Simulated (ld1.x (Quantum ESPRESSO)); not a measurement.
**Logarithmic derivatives: actinium, RRKJ**

```
Element                 : actinium (Ac)
Generator               : ld1.x (Quantum ESPRESSO) 7.5
Type                    : norm-conserving RRKJ (Kleinman–Bylander form)
Functional              : PBE
Relativity              : scalar-relativistic
Frozen core             : [Xe] 4f14 5d10
Valence charge          : 11
Reference configuration : 5f0 6s2 6p6 6d1 7s1.75 7p0 (charge +0.25)
Partial waves           : 6s (bound): rc 2.30 bohr; 6d (bound): rc 4.15 bohr; 5f (bound, empty): rc 1.25 bohr; 6p (bound): rc 3.00 bohr
Local potential         : the p channel
Core correction         : a·sin(br)/r model core inside 0.75 bohr
```

Occupied shells without a wave of their own: 7s. They enter only through the test configuration that unscreens the potential, and ld1.x also counts them in the model core charge.

The phase is arctan(r·u′/u) with u = r·R(r), unwrapped; energies in Ry, scanned from -5 to 5 Ry. A pole is an energy at which the radial function vanishes at the test radius. The pseudo phase is shifted by a multiple of π to meet the all-electron one at the reference energy, and phase errors are pseudo minus all-electron; the curves can meet again beyond the range given. Levels narrower than the energy grid can be missing from the lists of poles.

Problem. For each channel, where are the poles, and over which energies does the pseudopotential scatter like the atom?

Solution.

```json
{"channel": "s", "radius (bohr)": "4.50", "reference energy (Ry)": "-3.08", "poles, all-electron": "0.21, 3.33", "poles, pseudo": "-0.52, 0.80, 4.04", "unbroken range about the reference energy with phases within 0.05 rad": "not even at the reference energy", "phase error 1 Ry above the reference energy (rad)": "-0.000"}
{"channel": "p", "radius (bohr)": "4.50", "reference energy (Ry)": "-1.58", "poles, all-electron": "-1.56, 0.98, 4.39", "poles, pseudo": "-1.57, 0.79, 3.57", "unbroken range about the reference energy with phases within 0.05 rad": "not even at the reference energy", "phase error 1 Ry above the reference energy (rad)": "-0.010"}
{"channel": "d", "radius (bohr)": "4.50", "reference energy (Ry)": "-0.26", "poles, all-electron": "-0.03, 2.30", "poles, pseudo": "-0.03, 2.20", "unbroken range about the reference energy with phases within 0.05 rad": "below 0.9", "phase error 1 Ry above the reference energy (rad)": "-0.017"}
{"channel": "f", "radius (bohr)": "4.50", "reference energy (Ry)": "-0.09", "poles, all-electron": "-0.05, 1.61, 4.40", "poles, pseudo": "-0.07, 1.57, 4.59", "unbroken range about the reference energy with phases within 0.05 rad": "not even at the reference energy", "phase error 1 Ry above the reference energy (rad)": "-0.042"}
```

A Bessel basis up to 400 Ry misses an occupied level by 0.03 Ry, so cutoffs and ghosts were not judged. The potential misses its own reference levels by up to 3.5 eV, so it is not fit for use. ld1.x takes every shell without a wave as core, so the model core holds the 7s electrons as well and exchange and correlation see them twice. This cancels in the reference configuration, but the file is broken for other ones, and its errors say nothing about a proper core correction.

Phases in the f channel:

| E (Ry) | all-electron | pseudo |
| --- | --- | --- |
| -5.00 | 1.473 | 1.473 |
| -4.48 | 1.467 | 1.467 |
| -3.96 | 1.461 | 1.461 |
| -3.44 | 1.453 | 1.453 |
| -2.92 | 1.444 | 1.444 |
| -2.40 | 1.431 | 1.431 |
| -1.88 | 1.414 | 1.414 |
| -1.36 | 1.389 | 1.389 |
| -0.84 | 1.345 | 1.345 |
| -0.32 | 1.211 | 1.207 |
| 0.20 | -1.938 | -1.959 |
| 0.72 | -3.629 | -3.742 |
| 1.24 | -4.588 | -4.603 |
| 1.76 | -4.750 | -4.760 |
| 2.28 | -4.899 | -4.911 |
| 2.80 | -5.933 | -5.875 |
| 3.32 | -7.641 | -7.613 |
| 3.84 | -7.787 | -7.771 |
| 4.36 | -7.850 | -7.834 |
| 4.88 | -7.901 | -7.878 |

Run time: the calculation behind this took 6.7 s on one thread (processor not recorded).
